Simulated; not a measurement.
Task: Cf X, configuration [Hg] 5f7 6p2. Calculated with a radial shooting solver on a logarithmic mesh with Libxc functionals: non-relativistic Kohn-Sham, PBE, spin-polarised, spherical densities, point nucleus; open shells are filled with parallel spins first (spin-orbit coupling, left out, can overturn this in heavy ions); relativity is left out, which matters for an element this heavy. Some entries of the table are withheld. Estimate them.

orbital,occ.,eigenvalue (eV),<r^2> (bohr^2),r(max) (bohr)
1s up,1,-114683.1,0.0003177,0.01024
1s down,1,-114683.0,0.0003177,0.01024
2s up,1,-20258.17,0.004855,0.05532
2s down,1,-20257.99,0.004855,0.05532
2p up,3,-19646.88,0.003559,0.04278
2p down,3,-19646.72,0.003559,0.04278
3s up,1,-5310.838,0.02897,0.1489
3s down,1,-5309.198,0.02897,0.1489
3p up,3,-5007.564,0.02634,0.1393
3p down,3,-5006.034,0.02634,0.1393
3d up,5,-4440.813,0.01980,0.1083
3d down,5,-4439.668,0.01980,0.1083
4s up,1,-1481.113,0.1272,0.3221
4s down,1,-1480.417,0.1272,0.3221
4p up,3,-1337.920,0.1268,0.3181
4p down,3,-1337.173,0.1267,0.3182
4d up,5,-1070.093,0.1238,0.3047
4d down,5,-1069.212,0.1237,0.3047
4f up,7,-696.6223,0.1120,0.2551
4f down,7,-695.2945,0.1118,0.2552
5s up,1,-427.7234,0.5157,0.6504
5s down,1,-422.4341,0.5129,0.6491
5p up,3,-369.7093,0.5543,0.6665
5p down,3,-364.2360,0.5509,0.6650
5d up,5,-266.6334,(1),0.7046
5d down,5,-260.7821,(2),0.7024
6s up,1,-155.6555,2.095,1.317
6s down,1,-149.6833,2.139,1.322
5f up,7,-142.9225,1.029,0.8080
5f down,0,-136.5421,1.030,0.8031
6p up,2,-135.8534,2.390,1.398
6p down,0,-130.3005,2.459,1.407

Result: 
(1) 5d up <r^2> (bohr^2): 0.6596
(2) 5d down <r^2> (bohr^2): 0.6547

Run time: the calculation behind this needed 0.27 s on one thread (processor not recorded).
